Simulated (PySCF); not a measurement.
Two species compared at the same levels of theory.

First species: C5H6ClNO2.
Z-matrix (Å and degrees, GFN2-xTB geometry), rows numbered from 1:
```
N 
C   1  1.3416
O   2  1.2076  1  125.02
C   2  1.5470  1  113.15  3   179.47
C   4  1.4974  2  110.46  1  -119.92
C   5  1.3244  4  108.64  2   119.08
Cl  6  1.7047  5  128.62  4  -179.02
C   6  1.5025  5  110.64  4     1.15
O   8  1.4171  6  104.62  5     1.08
H   1  1.0058  2  120.00  3     2.81
H   1  1.0069  2  118.97  3   175.80
H   4  1.0994  2  106.98  1   118.07
H   5  1.0711  4  122.14  2   -58.82
H   8  1.0988  6  111.61  5  -118.26
H   8  1.0973  6  112.25  5   119.70
```

Second species: 1,2-benzisoxazole, C7H5NO.
SMILES: `c1ccc2oncc2c1`

Levels: wB97X-D/def2-SVPD for dipole moment, HOMO energy, LUMO energy, HOMO–LUMO gap, static isotropic polarisability and electronic spatial extent ⟨r²⟩ about the centre of nuclear charge; TDDFT wB97X-D/def2-SVPD for lowest singlet excitation; TDA wB97X-D/def2-SVPD for lowest triplet excitation (Tamm–Dancoff); GFN2-xTB for rotational constant A and rotational constant C. Geometries: GFN2-xTB. Each structure is a single optimised conformer of the isolated species, non-relativistic unless stated; the electronic structure was computed with PySCF and density fitting.

The conformers computed, where there is a choice (atom-mapped SMILES and torsion angles):
- `[NH2:1][C:2](=[O:3])[C@H:4]1[CH:5]=[C:6]([Cl:7])[CH2:8][O:9]1`: N1–C2–C4–C5 -120°, H–N1–C2–O3 3°, H–N1–C2–O3 176°

Values for the first species:

* Dipole moment: 3.08 D
* HOMO energy: -8.90 eV
* LUMO energy: 1.34 eV
* HOMO–LUMO gap: 10.24 eV
* Lowest singlet excitation: 5.66 eV
* Lowest triplet excitation (Tamm–Dancoff): 4.25 eV
* Static isotropic polarisability: 84.8 au
* Electronic spatial extent ⟨r²⟩ about the centre of nuclear charge: 1551 bohr²
* Rotational constant A: 3.019 GHz
* Rotational constant C: 0.702 GHz

Estimate the same properties for the second species, and the change in each.

```
                                                         property       first     second  second less first
                                                    dipole moment      3.08 D     3.22 D            +0.14 D
                                                      HOMO energy    -8.90 eV   -9.11 eV           -0.21 eV
                                                      LUMO energy     1.34 eV    0.31 eV           -1.03 eV
                                                    HOMO–LUMO gap    10.24 eV    9.42 eV           -0.82 eV
                                        lowest singlet excitation     5.66 eV    5.14 eV           -0.52 eV
                         lowest triplet excitation (Tamm–Dancoff)     4.25 eV    3.81 eV           -0.44 eV
                                  static isotropic polarisability     84.8 au    85.6 au            +0.8 au
electronic spatial extent ⟨r²⟩ about the centre of nuclear charge  1551 bohr²  954 bohr²         -597 bohr²
                                            rotational constant A   3.019 GHz  4.045 GHz         +1.026 GHz
                                            rotational constant C   0.702 GHz  1.184 GHz         +0.482 GHz
```

On the first: A dipole of 3.08 D is allowed in C1, and pure rotational transitions are dipole-allowed. S1 lies 4.58 eV below the HOMO–LUMO gap; its leading configuration is HOMO→LUMO, weight 0.32, beside HOMO→LUMO+2, weight 0.25.

On the second: The polarisability is 12.68 Å³ as a volume (1 au = 0.148185 Å³), or 1.38 au for each of the 62 electrons. The 8 singlets span 5.14 to 7.52 eV, and their oscillator strengths add up to 1.08.

Time and hardware: of two timed runs behind this (TDDFT wB97X-D/def2-SVPD; inputs of 14 to 15 atoms), the shorter needed 37 s of wall time and the longer 2.7 min, on one thread of Intel Xeon at 2.5 GHz (where recorded). Some hosts were shared with other jobs, which can slow a run.
